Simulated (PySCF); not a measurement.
## A computed series [M(CN)3]−

Computed with PySCF 2.14.0, PBE0, def2-SVP on the ligands, density fitting, scalar-relativistic core potentials, no spin-orbit coupling, vacuum. Each member is relaxed from one template within its symmetry. Distances are means of the shortest metal–ligand contacts, charges and spins Mulliken's; removal energies are rigid, with the ligand's formal charge and no counterpoise, so too large; for an anion taken off a cation in vacuum most of it is the attraction of opposite charges, and multiply charged cations can part far more cheaply with an electron moved from ligand to metal. lcecp potentials hold a fixed number of 4f electrons in the core, out of states, spins and gaps.

```json
{"metal": "Nd", "basis on the metal": "lcecp-0-SVP with ECP50", "point group": "D3h", "M–CN (Å)": "2.677", "charge on M (e)": "0.85", "removal of one CN (eV)": "3.52", "strongest infrared band, degenerate modes summed (cm⁻¹)": "260", "unstable modes (below −25 cm⁻¹)": "0"}
```

Q: Order these by the M–CN distance, lowest first.
A. Yb, lcecp-0-SVP with ECP60
B. La, lcecp-0-SVP with ECP47
C. Dy, lcecp-0-SVP with ECP56
D. Eu, lcecp-0-SVP with ECP53
E. Pb, def2-SVP with ECP60

A: E (2.342), A (2.544), C (2.589), D (2.628), B (2.738).

Q: What else do they give?

A: 
```
metal      basis on the metal  point group  M–CN (Å)  charge on M (e)  removal of one CN (eV)  strongest infrared band, degenerate modes summed (cm⁻¹)  unstable modes (below −25 cm⁻¹)
   La  lcecp-0-SVP with ECP47          D3h     2.738             0.89                    3.45                                                      254                                0
   Eu  lcecp-0-SVP with ECP53          D3h     2.628             0.82                    3.61                                                      264                                0
   Dy  lcecp-0-SVP with ECP56          D3h     2.589             0.79                    3.68                                                      265                                0
   Yb  lcecp-0-SVP with ECP60          D3h     2.544             0.75                    3.77                                                      269                                0
   Pb     def2-SVP with ECP60          C3v     2.342             0.55                    3.42                                                      330                                0
```

From La to Yb the M–CN distance shrinks by 0.19 Å, the lanthanide contraction, and the energy to remove one CN rises by 0.32 eV.

Moved off a saddle point of the template and relaxed again: Pb. One start shape was tried for each, so a minimum needn't be the lowest isomer. Oxidation states forced by the potential, rare, strongly oxidising or of another configuration in reality: [La(CN)3]−, [Nd(CN)3]−, [Dy(CN)3]−.

Time and hardware: 24 timed runs behind this (inputs of 7 atoms) needed 0.9 to 76 s of wall time each (median 21 s), on 2 threads of various Arm Neoverse and Intel Xeon processors. The hosts were shared with other jobs.
